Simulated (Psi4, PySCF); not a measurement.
Here is a job for Psi4.
```
memory 2 GB

molecule {
-1 1
C    -0.01109338   -0.01005188    0.65819826
Cl    0.00076126    1.66832402   -0.05198398
Cl    1.44532711   -0.83228868   -0.06582593
Cl   -1.44217306   -0.83248762   -0.11449536
}

set {
  basis 6-311g**
  scf_type pk
  puream true
  d_convergence 1e-8
}

energy('scf')
print_variables()
```

**Question.** Convert this to an input for PySCF.

**Answer.** Several could match; the one computed here: 
```python
from pyscf import gto, scf

mol = gto.Mole()
mol.atom = '''
    C    -0.01109338   -0.01005188    0.65819826
    Cl    0.00076126    1.66832402   -0.05198398
    Cl    1.44532711   -0.83228868   -0.06582593
    Cl   -1.44217306   -0.83248762   -0.11449536
'''
mol.basis = '6-311g**'
mol.charge = -1
mol.verbose = 4
mol.build()

mf = scf.RHF(mol)
mf.kernel()
```

Both were run: Psi4 gave -1416.359705 Eh and PySCF -1416.359705 Eh, 0.000 mEh apart.
